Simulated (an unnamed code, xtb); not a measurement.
# Ranking isomers of C4H5Cl2FO

3 gas-phase structures of C4H5Cl2FO, from a drawn sample of its isomers (lower ones may exist). Each was relaxed with GFN2-xTB; where two conformers were screened, the lower at r2SCAN-D4/def2-SVP is listed:

A. `CC(=O)CC(F)(Cl)Cl`, a singlet
B. `CO/C(Cl)=C(/Cl)CF`, a singlet
C. `CC(=O)[C@H](F)C(Cl)Cl`, a singlet

Problem. Which do you expect lowest at r2SCAN-D4/def2-SVP, and how would the others follow?

Solution. Calculated order at r2SCAN-D4/def2-SVP: A (0.0), C (18.3), B (128.3) kJ/mol.

Energies above the lowest of each column, in kJ/mol; the last columns are at B3LYP/def2-SVP geometries and were run for some of them only (a dash: not run or not comparable):

| structure | GFN2-xTB | HF/STO-3G | r2SCAN-D4/def2-SVP | B3LYP/def2-SVP | CCSD(T)/def2-SVP + ΔMP2/def2-TZVPP |
| --- | --- | --- | --- | --- | --- |
| A | 0.0 | 0.0 | 0.0 | 0.0 | 0.0 |
| C | 19.6 | 28.6 | 18.3 | 13.8 | 6.9 |
| B | 29.4 | 105.5 | 128.3 | – | – |

Every level run on A puts it lowest or level with the lowest. Some further structures that were screened fall inside this span and aren't listed. Flexible structures stand in one conformer each, not always the lowest. Frequencies (GFN2-xTB) were run for A, C alone. ΔMP2 is the change of the MP2 energy from the smaller to the larger basis.

Programs: unnamed code, xtb 6.7.1.

Wall time of the runs with 13 atoms in the input: unnamed code (12 runs), 0.24 to 41 s each. They ran on 4 threads of Arm Neoverse V1. The times give a sense of scale. The hosts were shared, and the unnamed code was a development build.
